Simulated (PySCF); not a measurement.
CH, charge +1, singlet, at a GFN2-xTB geometry (a state made from the parent by changing its charge). Base run: CAMB3LYP/def2-SVP in PySCF.

Geometry (Å):
```xyz
2

C      0.0000     0.0000    -0.1715
H      0.0000     0.0000     1.0289
```
Charge +1, spin multiplicity 1.
All else is at PySCF's defaults.
Base energy -38.01555 Eh.

Variants of this job, named by their change:

```json
[
 {"change": "base", "ΔE vs base (µEh)": "0.0", "grid points": "23928", "electrons on the grid": "6.00000"},
 {"change": "grids.prune = off", "ΔE vs base (µEh)": "0.0", "grid points": "37752", "electrons on the grid": "6.00000"},
 {"change": "grids.atom_grid = (99, 590)", "ΔE vs base (µEh)": "0.0", "grid points": "64552", "electrons on the grid": "6.00000"},
 {"change": "grids.level = 7", "ΔE vs base (µEh)": "0.0", "grid points": "136664", "electrons on the grid": "6.00000"},
 {"change": "small_rho_cutoff = 0", "ΔE vs base (µEh)": "0.0", "grid points": "23928", "electrons on the grid": "6.00000"},
 {"change": "grids.level = 5", "ΔE vs base (µEh)": "0.0", "grid points": "66520", "electrons on the grid": "6.00000"},
 {"change": "grids.level = 0", "ΔE vs base (µEh)": "9352", "grid points": "1712", "electrons on the grid": "5.99640"},
 {"change": "grids.radi_method = gauss_chebyshev", "ΔE vs base (µEh)": "0.0", "grid points": "23208", "electrons on the grid": "6.00000"},
 {"change": "grids.atom_grid = (50, 194)", "ΔE vs base (µEh)": "-0.3", "grid points": "13184", "electrons on the grid": "6.00000"},
 {"change": "grids.radi_method = mura_knowles", "ΔE vs base (µEh)": "0.0", "grid points": "22632", "electrons on the grid": "6.00000"},
 {"change": "grids.level = 2", "ΔE vs base (µEh)": "0.1", "grid points": "16584", "electrons on the grid": "6.00000"}
]
```
